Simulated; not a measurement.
Db+, 104 electrons, occupied as [Rn] 5f14 6d2 7s2. All-electron calculation, scalar-relativistic Kohn-Sham, PBE, spin-polarised, spherical densities, finite nucleus; open shells are filled with parallel spins first (spin-orbit coupling, left out, can overturn this in heavy ions); Fermi nuclear charge, rms radius 5.96 fm (estimated from 0.836 A^(1/3) + 0.57 fm). Program: a radial shooting solver on a logarithmic mesh with Libxc functionals.

Local quantities along the radius. ELF = 1/(1 + alpha^2) is the electron localisation function; alpha = (tau - tau_W)/tau_unif compares the Pauli kinetic energy density with that of the uniform gas (summed over spins); 4 pi r^2 rho is in e/bohr. tau is taken from the large components.

r (bohr)	ELF	alpha	4 pi r^2 rho
0.001427	0.999	0.02497	66.56
0.001965	0.999	0.03407	89.64
0.002684	0.998	0.04958	114.7
0.003667	0.994	0.07909	138.7
0.00501	0.980	0.1414	155.6
0.0069	0.921	0.2926	159.4
0.009426	0.706	0.6451	149.2
0.01288	0.397	1.232	137.3
0.01759	0.362	1.328	145.9
0.02403	0.603	0.8108	183.1
0.0331	0.751	0.5754	214.7
0.04522	0.590	0.8332	196.1
0.06177	0.348	1.368	170.3
0.08439	0.584	0.8447	200.7
0.1162	0.664	0.7116	199.0
0.1588	0.336	1.405	143.0
0.2169	0.597	0.8210	158.2
0.2963	0.659	0.7191	131.2
0.4081	0.290	1.566	65.39
0.5575	0.611	0.7986	61.66
0.7616	0.557	0.8912	45.20
1.041	0.470	1.062	24.69
1.433	0.487	1.027	11.80
1.958	0.317	1.469	4.582
2.674	0.340	1.395	1.939
3.654	0.460	1.083	0.7207
5.032	0.188	2.078	0.1261
6.874	0.008	10.82	0.008010
9.391	0.000	168.5	0.0001242

On this mesh the ELF has minima near r = 0.015, 0.062, 0.16, 0.41, 2.3 bohr, which separate the shells, and maxima near 0.033 (0.75), 0.099 (0.69), 0.25 (0.71), 0.65 (0.64), 1.2 (0.50), 3.7 (0.46).

The calculation behind this took 0.35 s (wall time) on one thread of Arm Neoverse V2. The host was shared with other jobs.
